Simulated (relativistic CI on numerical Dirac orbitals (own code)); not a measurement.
Computed by Dirac-Coulomb-Breit CI, orbitals from a KLI potential per configuration, model QED, unscaled Slater integrals (own radial code, finite nucleus).

The strongest absorption lines from the ground level of an ion, among the configurations computed and to levels below about 753 eV (vacuum wavelength in Å, gf): 19.868 (0.051), 20.152 (0.0039), 20.268 (0.0012), 20.316 (0.72), 20.392 (0.00043), 20.539 (0.014), 20.603 (0.049), 20.923 (0.00036).

Which ion is it?
A. Es37+
B. Es39+
C. Es41+
D. Db45+

B. Es39+ has 60 electrons and the ground level 4d¹⁰4f¹⁴ ¹S0; the strongest line goes to 4d¹⁰4f¹³5d ¹P°1. The pattern of lines fixes the number of electrons, and along that sequence the line energies rise steadily with the charge (about as its square where n changes within one kind of shell, about linearly where n is kept but much faster in heavy ions where fine structure, which grows about as Z⁴, sets the gap, and irregularly where shells cross), which fixes Z. Configurations outside the model, such as inner-shell arrays, can give stronger lines. At this charge energies of transitions that change n are usually good to better than 1 %, and those within a shell (Δn = 0) to a few per cent.

LS names give the leading component of a level, which can be under half, so a name can repeat, a term be missing and a line seem to break the LS rules.

The calculation behind this took 4.2 s of wall time on one thread (processor not recorded).
